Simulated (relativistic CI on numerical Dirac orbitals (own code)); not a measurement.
## Energy levels of Ac⁶²⁺

Computed by Dirac-Coulomb-Breit CI, orbitals from a KLI potential per configuration, model QED (radiative potential, 1s self-energy scaled to tabulated hydrogen-like ionisation energies), unscaled Slater integrals (own radial code, finite nucleus).

Configuration list (outside the closed core [Ne]): 3s²3p⁶3d⁹, 3s²3p⁵3d¹⁰, 3s3p⁶3d¹⁰, 3s²3p⁶3d⁸4s, 3s²3p⁶3d⁸4p, 3s²3p⁴3d¹⁰4s, 3s²3p⁶3d⁸4d, 3s²3p⁵3d⁹4s, 3s²3p⁴3d¹⁰4p, 3s²3p⁶3d⁸4f, 3s²3p⁴3d¹⁰4d, 3s²3p⁵3d⁹4p, 3s3p⁵3d¹⁰4s, 3s²3p⁶3d⁷4s², 3s3p⁵3d¹⁰4p, 3s²3p⁵3d⁹4d, 3s²3p⁶3d⁷4s4p, 3s3p⁶3d⁹4s, 3s3p⁵3d¹⁰4d, 3s²3p⁵3d⁹4f, 3s²3p⁶3d⁸5s, 3s²3p⁶3d⁷4p², 3s²3p⁶3d⁷4s4d, 3p⁶3d¹⁰4s, 3s²3p⁶3d⁸5p, 3s²3p⁵3d⁸4s², 3s3p⁶3d⁹4p, 3s²3p⁶3d⁷4p4d, 3s²3p⁶3d⁸5d, 3p⁶3d¹⁰4p, 3s²3p⁶3d⁸5f, 3s²3p⁵3d⁸4s4p, 3s²3p⁶3d⁸5g, 3s²3p⁶3d⁷4d², 3s3p⁶3d⁹4d, 3p⁶3d¹⁰4d. Levels of other configurations are missing.

| No. | Configuration | Term | J | E (eV) | % | Landé g |
| --- | --- | --- | --- | --- | --- | --- |
| 41 | 3d⁸(1D)4p | ²P° | 1/2 | 2979.69 | 60 | 1.000 |
| 42 | 3d⁸(3P)4p | ²P° | 3/2 | 2980.78 | 52 | 1.204 |
| 43 | 3d⁸(1S)4p | ²P° | 3/2 | 3004.92 | 54 | 1.328 |
| 44 | 3d⁸(3F)4p | ⁴G° | 5/2 | 3012.77 | 47 | 0.769 |
| 45 | 3d⁸(3F)4p | ²D° | 3/2 | 3018.89 | 41 | 0.827 |
| 46 | 3d⁸(1S)4p | ²P° | 1/2 | 3046.39 | 56 | 0.653 |
| 47 | 3d⁸(3F)4p | ⁴G° | 9/2 | 3124.30 | 68 | 1.154 |
| 48 | 3d⁸(3F)4p | ⁴D° | 5/2 | 3125.12 | 45 | 1.109 |
| 49 | 3d⁸(3F)4p | ⁴F° | 7/2 | 3126.55 | 57 | 1.145 |
| 50 | 3d⁸(3F)4p | ⁴D° | 3/2 | 3126.78 | 48 | 0.948 |
| 51 | 3d⁸(3P)4p | ⁴P° | 5/2 | 3135.73 | 45 | 1.263 |
| 52 | 3d⁸(3P)4p | ⁴D° | 7/2 | 3137.12 | 45 | 1.179 |
| 53 | 3d⁸(3P)4p | ²P° | 3/2 | 3139.41 | 34 | 1.057 |
| 54 | 3d⁸(3P)4p | ²P° | 1/2 | 3140.30 | 39 | 0.817 |
| 55 | 3d⁸(1G)4p | ²H° | 11/2 | 3140.53 | 84 | 1.105 |
| 56 | 3d⁸(1G)4p | ²F° | 5/2 | 3142.31 | 80 | 0.900 |
| 57 | 3d⁸(3P)4p | ²P° | 1/2 | 3145.72 | 44 | 1.339 |
| 58 | 3d⁸(1G)4p | ²G° | 7/2 | 3145.81 | 47 | 1.033 |
| 59 | 3d⁸(3P)4p | ⁴D° | 5/2 | 3145.98 | 56 | 1.295 |
| 60 | 3d⁸(1G)4p | ²G° | 9/2 | 3148.67 | 68 | 1.077 |
| 61 | 3d⁸(3P)4p | ⁴S° | 3/2 | 3149.01 | 40 | 1.464 |
| 62 | 3d⁸(3F)4d | ⁴P | 5/2 | 3150.77 | 38 | 1.345 |
| 63 | 3d⁸(3F)4d | ⁴D | 7/2 | 3154.97 | 31 | 1.206 |
| 64 | 3d⁸(3F)4d | ²H | 11/2 | 3155.91 | 46 | 1.082 |
| 65 | 3d⁸(3F)4d | ⁴G | 9/2 | 3159.00 | 32 | 1.129 |
| 66 | 3d⁸(1D)4d | ²D | 3/2 | 3164.51 | 47 | 1.052 |
| 67 | 3d⁸(1D)4d | ²F | 5/2 | 3165.90 | 40 | 1.067 |
| 68 | 3d⁸(1D)4d | ²G | 7/2 | 3170.58 | 42 | 1.025 |
| 69 | 3d⁸(1D)4d | ²P | 1/2 | 3171.99 | 36 | 1.517 |
| 70 | 3s²3p⁵3d⁹4s | ⁴F° | 9/2 | 3180.05 | 98 | 1.314 |
| 71 | 3s²3p⁵3d⁹4s | ²F° | 7/2 | 3186.16 | 72 | 1.150 |
| 72 | 3s²3p⁵3d⁹4s | ²D° | 5/2 | 3195.26 | 50 | 1.340 |
| 73 | 3d⁸(1S)4d | ²D | 3/2 | 3195.51 | 58 | 0.825 |
| 74 | 3s²3p⁵3d⁹4s | ²D° | 3/2 | 3197.14 | 54 | 1.013 |
| 75 | 3d⁸(3F)4d | ⁴H | 13/2 | 3212.47 | 84 | 1.192 |
| 76 | 3d⁸(3F)4d | ²P | 3/2 | 3213.47 | 54 | 1.190 |
| 77 | 3d⁸(3F)4d | ²F | 7/2 | 3213.91 | 54 | 1.179 |
| 78 | 3s²3p⁵3d⁹4s | ⁴D° | 7/2 | 3214.97 | 75 | 1.345 |
| 79 | 3d⁸(3F)4d | ⁴G | 11/2 | 3216.15 | 66 | 1.194 |
| 80 | 3d⁸(3F)4d | ⁴F | 9/2 | 3219.63 | 47 | 1.189 |
| 81 | 3s²3p⁵3d⁹4s | ²D° | 5/2 | 3219.74 | 58 | 1.131 |
| 82 | 3d⁸(3F)4d | ²D | 5/2 | 3222.75 | 51 | 1.183 |
| 83 | 3d⁸(1D)4d | ²F | 7/2 | 3226.54 | 53 | 1.182 |
| 84 | 3d⁸(3P)4d | ⁴F | 9/2 | 3230.31 | 46 | 1.185 |
| 85 | 3s²3p⁵3d⁹4s | ²P° | 1/2 | 3230.53 | 78 | 0.834 |
| 86 | 3s²3p⁵3d⁹4s | ²P° | 3/2 | 3230.62 | 62 | 1.405 |
| 87 | 3d⁸(3P)4d | ²P | 1/2 | 3231.94 | 51 | 1.261 |
| 88 | 3d⁸(1D)4d | ²P | 3/2 | 3233.53 | 49 | 1.191 |
| 89 | 3d⁸(1D)4d | ²D | 5/2 | 3249.30 | 34 | 1.184 |
| 90 | 3d⁸(1S)4d | ²D | 5/2 | 3257.03 | 53 | 1.191 |
| 91 | 3d⁸(3F)4p | ⁴F° | 3/2 | 3293.06 | 28 | 0.906 |
| 92 | 3d⁸(3F)4p | ⁴F° | 5/2 | 3294.69 | 27 | 0.987 |
| 93 | 3d⁸(3F)4p | ⁴D° | 1/2 | 3295.13 | 60 | 0.300 |
| 94 | 3d⁸(3F)4p | ²G° | 7/2 | 3295.44 | 34 | 1.025 |
| 95 | 3d⁸(3F)4d | ⁴D | 3/2 | 3312.38 | 40 | 1.169 |
| 96 | 3s²3p⁵3d⁹4p | ⁴D | 7/2 | 3312.51 | 47 | 1.259 |
| 97 | 3d⁸(3F)4d | ⁴H | 9/2 | 3313.97 | 28 | 1.075 |
| 98 | 3d⁸(3F)4d | ⁴F | 5/2 | 3318.18 | 35 | 0.994 |
| 99 | 3d⁸(3F)4d | ⁴G | 7/2 | 3318.22 | 44 | 1.045 |
| 100 | 3d⁸(3F)4d | ⁴H | 9/2 | 3318.35 | 32 | 1.058 |
| 101 | 3d⁸(3P)4d | ⁴D | 1/2 | 3323.45 | 75 | 0.317 |
| 102 | 3d⁸(3P)4d | ⁴D | 3/2 | 3325.48 | 31 | 1.042 |
| 103 | 3d⁸(1G)4d | ²D | 5/2 | 3326.28 | 31 | 1.103 |
| 104 | 3d⁸(1S)4p | ²P° | 3/2 | 3326.55 | 47 | 1.313 |
| 105 | 3d⁸(3P)4d | ²F | 7/2 | 3328.31 | 31 | 1.000 |
| 106 | 3s²3p⁵3d⁹4p | ²P | 3/2 | 3329.21 | 25 | 1.263 |
| 107 | 3s²3p⁵3d⁹4p | ²F | 5/2 | 3329.73 | 22 | 1.063 |
| 108 | 3d⁸(1G)4d | ²I | 11/2 | 3331.19 | 75 | 0.955 |
| 109 | 3d⁸(3P)4d | ⁴P | 1/2 | 3337.27 | 46 | 1.494 |
| 110 | 3d⁸(3P)4d | ⁴F | 5/2 | 3339.51 | 50 | 1.040 |

Energies count from the lowest computed level; ° marks odd parity. Percentages are summed over parent terms; the parents shown are those of the largest component, closed shells are left out there.

The mean weight of the leading LS term, summed over parents, in these 70 levels is 50 %, and that of the leading jj configuration (from the same eigenvectors) 95 %, so jj coupling describes them better and the LS labels are nominal.

At this charge energies of transitions that change n are usually good to better than 1 %, and those within a shell (Δn = 0) to a few per cent.

LS names give the leading component of a level, which can be under half, so a name can repeat, a term be missing and a line seem to break the LS rules.

Cost: the run behind this took 5.2 s (wall time) on one thread (processor not recorded).
